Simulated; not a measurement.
`C[SiH2]O[SiH2]F` + H–F → `C[SiH2]F` + `O[SiH2]F` at 298.15 K and 1 bar (ligand exchange at the Si–O bond).

Gas-phase electronic energies from the program, PBE0-D4/def2-TZVP geometries. CCSD(T)/CBS is the MP2 limit (def2-TZVPP, def2-QZVPP) plus CCSD(T) − MP2 in def2-TZVPP, frozen cores. This one scheme is used for every species. One conformer a species, not always the lowest.

```json
{"species": "`C[SiH2]O[SiH2]F`", "CCSD(T)/CBS energy (Eh)": "-795.56184", "H − E (kJ/mol)": "231.9", "S (J/(mol·K))": "387.3"}
{"species": "H–F", "CCSD(T)/CBS energy (Eh)": "-100.39570", "H − E (kJ/mol)": "33.5", "S (J/(mol·K))": "173.6"}
{"species": "`C[SiH2]F`", "CCSD(T)/CBS energy (Eh)": "-430.00374", "H − E (kJ/mol)": "162.7", "S (J/(mol·K))": "286.2"}
{"species": "`O[SiH2]F`", "CCSD(T)/CBS energy (Eh)": "-465.96250", "H − E (kJ/mol)": "103.3", "S (J/(mol·K))": "276.2"}
```

H − E and S are ideal-gas, rigid-rotor, harmonic terms from PBE0-D4/def2-TZVP, for one conformer and one mirror image of each species. 1 Eh = 2625.50 kJ/mol, R = 8.31446 J/(mol·K).

Task: By hand: ΔE, ΔH, ΔS and ΔG.

Result: ΔE = (-430.00374) + (-465.96250) − (-795.56184) − (-100.39570) = -0.00870 Eh = -22.8 kJ/mol. Δ(H − E) = 162.7 + 103.3 − 231.9 − 33.5 = 0.6, so ΔH = -22.2 kJ/mol. ΔS = 286.2 + 276.2 − 387.3 − 173.6 = 1.5 J/(mol·K). ΔG = -22.2 − 298.15 × (1.5)/1000 = -22.6 kJ/mol.

Task: By hand: the equilibrium constant, and the temperature at which ΔG would vanish if ΔH and ΔS stayed fixed.

Result: log₁₀ K = −ΔG/(RT ln 10) = 4.0. ΔH and −TΔS have one sign here, so there is no such temperature. One of them is within its doubt of zero, so this could turn.

The number of gas molecules stays the same, so ΔS is small and ΔH decides. A doubt of 5 kJ/mol in ΔE shifts log₁₀ K by 0.9 here. Other conformers and mirror images would add mixing entropy, several J/(mol·K) or more a flexible species. Modes under 60 cm⁻¹, often nearly free rotors, make the harmonic entropy too high. These are equilibria of isolated gas molecules and say nothing of rates. Largest T1 diagnostic: 0.011 (customary marks: 0.02 for closed shells, 0.045 for open ones).

Wall times of runs on species here (2 to 12 atoms): CCSD(T)/def2-QZVPP single point, 0.75 s on 2 threads; PBE0-D4/def2-TZVPP single point (4 runs), 0.15 to 6 s each on 2 to 4 threads; CCSD(T)/def2-TZVPP single point (4 runs), 0.25 s to 6.1 min each on 2 to 4 threads, plus one NVIDIA H100 GPU for one of the runs; MP2/def2-QZVPP single point (3 runs), 7.5 to 42 s each on 2 to 4 threads; PBE0-D4/def2-TZVP relaxation (4 runs), 0.76 s to 4 min each on 2 to 4 threads; PBE0-D4/def2-TZVP vibrational analysis (4 runs), 1.2 s to 4.7 min each on 2 to 4 threads. They ran on AMD EPYC 7R13 or Arm Neoverse N1 (where recorded). Some hosts and some GPUs were shared with other jobs. The program was a development build.
